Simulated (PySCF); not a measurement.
Screening by computed properties: pick the candidate that meets the target.

Species are written as SMILES; each is one conformer at its optimised geometry, gas phase, non-relativistic unless stated. Electronic properties by PySCF.

The conformers computed, where there is a choice (atom-mapped SMILES and torsion angles):
- `[CH3:1][CH:2]([CH3:3])[P:4]([PH2:5])[c:6]1[cH:7][cH:8][cH:9][o:10]1`: C1–C2–P4–P5 66°, C2–P4–C6–C7 92°, H–P5–P4–C2 170°, H–P5–P4–C2 -98°
- `[CH3:1][O:2][SiH2:3][SiH2:4][C:5]([CH3:6])=[C:7]([F:8])[F:9]`: C1–O2–Si3–Si4 180°, O2–Si3–Si4–C5 -177°, Si3–Si4–C5–C6 14°
- `[CH3:1][O:2][c:3]1[cH:4][cH:5][cH:6][n:7][cH:8]1`: C1–O2–C3–C4 180°
- `[SiH3:1][CH2:2][C@@:3]12[CH:4]=[CH:5][C@@H:6]([CH:7]=[CH:8]1)[CH:9]=[CH:10]2`: Si1–C2–C3–C4 180°
- `[NH2:1][CH2:2][C:3]1=[CH:4][SiH2:5][C:6]1([SiH3:7])[SiH3:8]`: N1–C2–C3–C4 88°, H–N1–C2–C3 63°, H–N1–C2–C3 -55°

The conformers of `CC(=O)[C@@H]1C[Si@H](C)O[C@@H]1C` aren't listed.

(1) Wanted: smallest rotational constant below 0.7 GHz (GFN2-xTB) and dipole moment below 2.3 D (PBE0/pcSseg-1), at GFN2-xTB geometries. Which candidate meets both?
A. `COC1=CC=CN=C1`
B. `CC(C)P(P)C1=CC=CO1`
C. `[SiH3]CC12C=CC(C=C1)C=C2`
D. `CO[SiH2][SiH2]C(C)=C(F)F`

(2) Wanted: HOMO–LUMO gap between 6.5 eV and 6.7 eV (PBE0/pcSseg-1) and HOMO energy below -6.2 eV (PBE0/pcSseg-1), at GFN2-xTB geometries. Which candidate meets both?
A. `CO[SiH2][SiH2]C(C)=C(F)F`
B. `CC(C)P(P)c1ccco1`
C. `NCC1=C[SiH2]C1([SiH3])[SiH3]`
D. `[SiH3]CC12C=CC(C=C1)C=C2`
E. `[C@@H]1(C)[C@H](C(=O)C)C[Si@@H](O1)C`

Answers

(1) B. Computed values:
| species | smallest rotational constant | dipole moment |
| --- | --- | --- |
| CO[SiH2][SiH2]C(C)=C(F)F | 0.394 GHz | 2.81 D |
| CC(C)P(P)C1=CC=CO1 | 0.581 GHz | 1.20 D |
| [SiH3]CC12C=CC(C=C1)C=C2 | 0.804 GHz | 0.69 D |
| COC1=CC=CN=C1 | 1.238 GHz | 1.83 D |

(2) E. Computed values:
```
                             species  HOMO–LUMO gap  HOMO energy
            [SiH3]CC12C=CC(C=C1)C=C2        5.88 eV     -6.06 eV
                    CC(C)P(P)c1ccco1        5.99 eV     -6.25 eV
        NCC1=C[SiH2]C1([SiH3])[SiH3]        6.30 eV     -6.82 eV
[C@@H]1(C)[C@H](C(=O)C)C[Si@@H](O1)C        6.64 eV     -7.14 eV
            CO[SiH2][SiH2]C(C)=C(F)F        6.80 eV     -7.29 eV
```

Run times: 6 timed runs behind this (PBE0/pcSseg-1 NMR shielding; inputs of 15 to 24 atoms) needed 20 s to 2.7 min of wall time each (median 68 s), on one thread of Arm Neoverse N1 or Arm Neoverse V1 (where recorded). Some hosts were shared, so the times are rough.
